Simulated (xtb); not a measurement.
Al2Br2F4, singlet, geometry from GFN2-xTB (such geometries of metal compounds can be far from the true shape); GFN2-xTB with ALPB(chcl3) in xtb.

Here is a job for xtb.
```
$ xtb mol.xyz --gfn 2 --alpb chcl3 --json

# file mol.xyz
8

Al     1.55810956    -0.00134451     0.00036310
Al    -1.55809240     0.00136709     0.00731589
Br     0.00155530     1.81553385    -0.01098241
F      2.26190107     0.00238496     1.47426211
F      2.27338087    -0.00628316    -1.46799452
Br    -0.00158050    -1.81556702    -0.00029714
F     -2.25529235     0.00631564     1.48434075
F     -2.27991639    -0.00232106    -1.45783533
```

What the program printed (banner, timings and long lists left out):

```
   ID    Z sym.   atoms
    1   13 Al     1, 2
    2   35 Br     3, 6
    3    9 F      4, 5, 7, 8

           -------------------------------------------------
          |                Calculation Setup                |
           -------------------------------------------------

molecular fragmentation (1/2 indicates fragments):
11111112
# atoms in fragment 1/2:     7     1
 fragment masses (1/2) :      270.77       19.00
CMA distance (Bohr)    :   5.472
constraining FC (au)   :  0.0500

           -------------------------------------------------
          |                 G F N 2 - x T B                 |
           -------------------------------------------------

      * Solvation model:               ALPB
        Solvent                        chcl3
        Parameter file                 internal GFN2-xTB/ALPB
        Dielectric constant                4.8100E+00
        Reference state                gsolv [1 M gas/solution]
        Free energy shift                  3.8910E-03 Eh       2.4417E+00 kcal/mol
        Temperature                        2.9815E+02 K
        Density                            1.4900E+00 kg/L
        Solvent mass                       1.1938E+02 g/mol
        Interaction kernel             P16
        Born radius scaling (c1)           1.3274E+00
        Born radii integrator          GBOBC
        Born offset                        0.0000E+00 a0       0.0000E+00 AA
        H-bond correction              false
        Ion screening                  false
        Surface tension                    1.0000E-05 Eh       1.5569E+01 dyn/cm
        Grid points                               230 per atom

          ...................................................
          :                      SETUP                      :
          :.................................................:
          :  # basis functions                  56          :
          :  # atomic orbitals                  52          :
          :  # shells                           20          :
          :  # electrons                        48          :
          :  max. iterations                   250          :
          :  Hamiltonian                  GFN2-xTB          :
          :  restarted?                      false          :
          :  GBSA solvation                   true          :
          :  PC potential                    false          :
          :  electronic temp.          300.0000000     K    :
          :  accuracy                    1.0000000          :
          :  -> integral cutoff          0.2500000E+02      :
          :  -> integral neglect         0.1000000E-07      :
          :  -> SCF convergence          0.1000000E-05 Eh   :
          :  -> wf. convergence          0.1000000E-03 e    :
          :  Broyden damping             0.4000000          :
          :  net charge                          0          :
          :  unpaired electrons                  0          :
          ...................................................

 iter      E             dE          RMSdq      gap      omega  full diag
   1    -29.6631593 -0.296632E+02  0.208E+01    8.21       0.0  T
   2    -29.8055673 -0.142408E+00  0.999E+00    7.60       1.0  T
   3    -29.8319456 -0.263782E-01  0.638E+00    7.22       1.0  T
   4    -29.8320444 -0.988231E-04  0.205E+00    7.11       1.0  T
   5    -29.8347666 -0.272223E-02  0.939E-01    7.44       1.0  T
   6    -29.8338854  0.881244E-03  0.932E-01    7.18       1.0  T
   7    -29.8339805 -0.951007E-04  0.987E-01    7.48       1.0  T
   8    -29.8341063 -0.125835E-03  0.926E-01    7.17       1.0  T
   9    -29.8365808 -0.247451E-02  0.130E-01    7.29       1.0  T
  10    -29.8366368 -0.559742E-04  0.392E-02    7.31       1.0  T
  11    -29.8366409 -0.407808E-05  0.204E-02    7.31       1.7  T
  12    -29.8366422 -0.129944E-05  0.366E-03    7.31       9.7  T
  13    -29.8366422 -0.450712E-07  0.308E-04    7.31     114.7  T
[...]
         :: total energy             -29.757769489981 Eh    ::
[...]
        20        2.0000           -0.5216384             -14.1945
        21        2.0000           -0.5056194             -13.7586
        22        2.0000           -0.5002381             -13.6122
        23        2.0000           -0.4991809             -13.5834
        24        2.0000           -0.4987375             -13.5713 (HOMO)
        25                         -0.2299995              -6.2586 (LUMO)
        26                         -0.2005132              -5.4562
        27                         -0.1760315              -4.7901
        28                         -0.1659009              -4.5144
        29                         -0.1431777              -3.8961
        30                         -0.1358614              -3.6970
        31                         -0.1196663              -3.2563
        32                         -0.1112042              -3.0260
        33                         -0.0808853              -2.2010
        34                         -0.0751558              -2.0451
        35                         -0.0735716              -2.0020
       ...                                ...                  ...
        52                          1.4759493              40.1626
      -------------------------------------------------------------
                  HL-Gap            0.2687380 Eh            7.3127 eV
             Fermi-level           -0.3643685 Eh           -9.9150 eV

     #   Z          covCN         q      C6AA      α(0)
     1  13 Al       3.266     0.552    89.434    19.271
     2  13 Al       3.266     0.552    89.434    19.271
     3  35 Br       1.589    -0.003   185.107    21.937
     4   9 F        0.672    -0.274    12.051     4.098
     5   9 F        0.672    -0.275    12.053     4.098
     6  35 Br       1.589    -0.003   185.107    21.937
     7   9 F        0.672    -0.274    12.051     4.098
     8   9 F        0.672    -0.275    12.053     4.098

 Mol. C6AA /au·bohr⁶  :       3454.012017
 Mol. C8AA /au·bohr⁸  :     203610.464281
 Mol. α(0) /au        :         98.808493

Wiberg/Mayer (AO) data.
largest (>0.10) Wiberg bond orders for each atom

 ---------------------------------------------------------------------------
     #   Z sym  total        # sym  WBO       # sym  WBO       # sym  WBO
 ---------------------------------------------------------------------------
     1  13 Al   3.912 --     4 F    1.185     5 F    1.185     6 Br   0.701
                             3 Br   0.701     2 Al   0.126
     2  13 Al   3.912 --     7 F    1.185     8 F    1.185     3 Br   0.701
                             6 Br   0.701     1 Al   0.126
     3  35 Br   1.593 --     2 Al   0.701     1 Al   0.701
     4   9 F    1.273 --     1 Al   1.185
     5   9 F    1.273 --     1 Al   1.185
     6  35 Br   1.593 --     2 Al   0.701     1 Al   0.701
     7   9 F    1.273 --     2 Al   1.185
     8   9 F    1.273 --     2 Al   1.185
 ---------------------------------------------------------------------------

Topologies differ in total number of bonds
Writing topology from bond orders to xtbtopo.mol

molecular dipole:
                 x           y           z       tot (Debye)
 q only:       -0.000      -0.000      -0.008
   full:        0.000       0.000       0.003       0.008
molecular quadrupole (traceless):
                xx          xy          yy          xz          yz          zz
 q only:       -6.312       0.014       9.466       0.007      -0.037      -3.154
  q+dip:       -2.577       0.001      -1.296       0.014       0.015       3.872
   full:        1.312      -0.001       0.745      -0.008      -0.008      -2.057

           -------------------------------------------------
          | TOTAL ENERGY              -29.757769489981 Eh   |
          | GRADIENT NORM               0.007749132713 Eh/α |
          | HOMO-LUMO GAP               7.312733073161 eV   |
           -------------------------------------------------

normal termination of xtb
```
